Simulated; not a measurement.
Reactions of C2H9NO2Zr (`C[O][Zr]([CH3])([NH2])[OH]`).

Calculated with an electronic-structure code (gas phase, PBE0-D4/def2-TZVP geometries, no zero-point term in ΔE). CCSD(T)/CBS is the MP2 limit (def2-TZVPP, def2-QZVPP) plus CCSD(T) − MP2 in def2-TZVPP, frozen cores. This one scheme is used for every species. Functionals use def2-TZVPP. Triplets are unrestricted, without spin–orbit coupling. Elements past krypton have def2 core potentials. For Zr outer-core shells are correlated without core-valence functions, which leaves a few kJ/mol of doubt a bond. One conformer a species, not always the lowest.

```tsv
reaction	ωB97X-V (kJ/mol)	PBE0-D4 (kJ/mol)	B2PLYP (kJ/mol)
`C[O][Zr]([CH3])([NH2])[OH]` → `[CH2]` (triplet) + `[CH3][Zr]([NH2])([OH])[OH]`	402	388	384
`C[O][Zr]([CH3])([NH2])[OH]` + `N=C[SiH3]` → `C[SiH2]C=N` + `[CH3][Zr]([NH2])([OH])[OH]`	-88	-91	-86
`C[O][Zr]([CH3])([NH2])[OH]` + H–F → `[CH3][Zr]([NH2])([OH])[F]` + CH₃OH	-49	-44	-44
`C[O][Zr]([CH3])([NH2])[OH]` + H–F → `C[O][Zr]([NH2])([OH])[F]` + CH₄	-238	-226	-238
`C[O][Zr]([CH3])([NH2])[OH]` + `C=CN[SiH3]` → `C=CN(C)[SiH3]` + `[CH3][Zr]([NH2])([OH])[OH]`	-23	-23	-18
`C[O][Zr]([CH3])([NH2])[OH]` + H₂O → `[CH3][Zr]([NH2])([OH])[OH]` + CH₃OH	7	10	10
`C[O][Zr]([CH3])([NH2])[OH]` + HCl → `C[O][Zr]([CH3])([OH])[Cl]` + NH₃	-116	-118	-117
```

(1) Give the CCSD(T)/CBS values in the same order. (Best estimate.)

Largest T1 diagnostic: 0.016, for `C[O][Zr]([NH2])([OH])[F]`.

Results:

(1) The calculation gave: 387, -93, -37, -221, -26, 12, -115 kJ/mol.

Wall-clock times of runs on species here (2 to 15 atoms): PBE0-D4/def2-TZVPP single point (16 runs), 0.15 to 3.8 s each on 2 to 4 threads, plus one NVIDIA H100 GPU for 4 of the runs; PBE0-D4/def2-TZVP vibrational analysis (14 runs), 0.8 s to 4.1 min each on 2 to 4 threads, plus one NVIDIA H100 GPU for 3 of the runs. They ran on various AMD EPYC, Arm Neoverse and Intel Xeon processors (where recorded). Some hosts and some GPUs were shared with other jobs. The program was a development build.
